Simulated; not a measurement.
Reactions of CH₅FN₂SSi, SMILES `N=C(S)N[SiH2]F`.

Calculated with an electronic-structure code (gas phase, PBE0-D4/def2-TZVP geometries, no zero-point term in ΔE). CCSD(T)/CBS adds triple-zeta CCSD(T) − MP2 to the extrapolated MP2 energy (def2 sets, frozen cores). Functionals use def2-TZVPP. B3LYP here is the variant with VWN-RPA as its local correlation; programs differ in this. Elements past krypton have def2 core potentials. For I outer-core shells are correlated without core-valence functions, which leaves a few kJ/mol of doubt a bond. One conformer a species, not always the lowest.

```json
{"reaction": "`N=C(S)N[SiH2]F` + `CN[SiH2]Cl` → `CN([SiH2]F)[SiH2]Cl` + `N=C(N)S`", "r2SCAN-D4 (eV)": "-0.03", "B2PLYP (eV)": "-0.01", "B3LYP-D4 (eV)": "-0.02", "CCSD/CBS(def2) (eV)": "-0.03"}
{"reaction": "`N=C(S)N[SiH2]F` + `CN[SiH3]` → `CN([SiH3])[SiH2]F` + `N=C(N)S`", "r2SCAN-D4 (eV)": "-0.11", "B2PLYP (eV)": "-0.09", "B3LYP-D4 (eV)": "-0.10", "CCSD/CBS(def2) (eV)": "-0.10"}
{"reaction": "`N=C(S)N[SiH2]F` + `C1=C[SiH2]1` → `F[SiH2]C1=C[SiH2]1` + `N=C(N)S`", "r2SCAN-D4 (eV)": "0.44", "B2PLYP (eV)": "0.45", "B3LYP-D4 (eV)": "0.44", "CCSD/CBS(def2) (eV)": "0.48"}
{"reaction": "`N=C(S)N[SiH2]F` + `O[SiH2]OP` → `F[SiH2]OP` + `N=C(S)N[SiH2]O`", "r2SCAN-D4 (eV)": "0.13", "B2PLYP (eV)": "0.11", "B3LYP-D4 (eV)": "0.11", "CCSD/CBS(def2) (eV)": "0.11"}
{"reaction": "`N=C(S)N[SiH2]F` + `BC(=C)S` → `BC(=C)S[SiH2]F` + `N=C(N)S`", "r2SCAN-D4 (eV)": "0.06", "B2PLYP (eV)": "0.12", "B3LYP-D4 (eV)": "0.10", "CCSD/CBS(def2) (eV)": "0.13"}
{"reaction": "`N=C(S)N[SiH2]F` + `O[SiH](O)O` → `O[SiH](O)O[SiH2]F` + `N=C(N)S`", "r2SCAN-D4 (eV)": "-0.61", "B2PLYP (eV)": "-0.64", "B3LYP-D4 (eV)": "-0.63", "CCSD/CBS(def2) (eV)": "-0.63"}
{"reaction": "`N=C(S)N[SiH2]F` + `B[SiH2]O` → `B[SiH2]F` + `N=C(S)N[SiH2]O`", "r2SCAN-D4 (eV)": "0.09", "B2PLYP (eV)": "0.08", "B3LYP-D4 (eV)": "0.07", "CCSD/CBS(def2) (eV)": "0.08"}
{"reaction": "`N=C(S)N[SiH2]F` + HI → `N=C(S)I` + `N[SiH2]F`", "r2SCAN-D4 (eV)": "0.36", "B2PLYP (eV)": "0.31", "B3LYP-D4 (eV)": "0.34", "CCSD/CBS(def2) (eV)": "0.32"}
{"reaction": "`N=C(S)N[SiH2]F` + `OCc1ccccc1` → `N=C(S)N[SiH2]O` + `FCc1ccccc1`", "r2SCAN-D4 (eV)": "0.53", "B2PLYP (eV)": "0.54", "B3LYP-D4 (eV)": "0.52", "CCSD/CBS(def2) (eV)": "0.56"}
{"reaction": "`N=C(S)N[SiH2]F` + `O[SiH2]CC[SiH3]` → `F[SiH2]CC[SiH3]` + `N=C(S)N[SiH2]O`", "r2SCAN-D4 (eV)": "0.13", "B2PLYP (eV)": "0.11", "B3LYP-D4 (eV)": "0.12", "CCSD/CBS(def2) (eV)": "0.10"}
```

Problem. Give the CCSD(T)/CBS values in the same order. (Best estimate.)

Solution. Computed: -0.04, -0.11, 0.47, 0.11, 0.11, -0.60, 0.08, 0.29, 0.57, 0.11 eV.

Largest T1 diagnostic: 0.014, for `N=C(N)S`.

Wall times of runs on species here (2 to 16 atoms): PBE0-D4/def2-TZVPP single point (24 runs), 0.35 to 12 s each on 2 to 4 threads, plus one NVIDIA H100 GPU for 4 of the runs; B3LYP-D4/def2-TZVPP single point (24 runs), 0.4 to 19 s each on 2 to 4 threads, plus one NVIDIA H100 GPU for 4 of the runs; PBE0-D4/def2-TZVP relaxation (24 runs), 2 s to 2.9 min each on 2 to 4 threads, plus one NVIDIA H100 GPU for 4 of the runs; PBE0-D4/def2-TZVP vibrational analysis (18 runs), 3.6 s to 10 min each on 2 to 4 threads, plus one NVIDIA H100 GPU for 2 of the runs. They ran on various AMD EPYC, Arm Neoverse and Intel Xeon processors (where recorded). Some hosts and some GPUs were shared with other jobs. The program was a development build.
